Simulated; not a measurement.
Task: These are the eigenvalues of the occupied orbitals of an atom or ion with whole-number occupations (eV). All-electron calculation, Dirac Kohn-Sham, BLYP, spin-unpolarised, spherical densities, point nucleus. Program: a radial shooting solver on a logarithmic mesh with Libxc functionals.

orbital  eigenvalue
1s1/2     -139012.9
2s1/2     -26735.51
2p1/2     -25825.67
2p3/2     -20266.72
3s1/2     -6923.605
3p1/2     -6512.891
3p3/2     -5207.253
3d3/2     -4582.008
3d5/2     -4329.690
4s1/2     -1857.976
4p1/2     -1669.584
4p3/2     -1316.749
4d3/2     -1024.994
4d5/2     -962.1377
4f5/2     -577.6694
4f7/2     -560.3240
5s1/2     -447.7445
5p1/2     -370.7924
5p3/2     -280.0577
5d3/2     -168.8316
5d5/2     -155.3728
6s1/2      -86.4883
6p1/2      -63.3824
6p3/2      -48.6183
5f5/2      -34.4168
5f7/2      -32.5096

Which element is it, and in what charge state? The configuration may be excited. Open shells, if any, are shared by 2j + 1.

Result: Z = 99, einsteinium, charge +3: Es3+ in [Rn] 5f10. The list shows which subshells hold electrons but not how many an open one holds; the 1s level, -5108.6 hartree, gives Z - s = 101.1 by -(Z - s)^2/2, which with screening and relativity narrows Z to a few neighbours, and the depths of the outer levels then fix element, charge and occupations together.

Time and hardware: the calculation behind this took 0.16 s on one thread (processor not recorded).
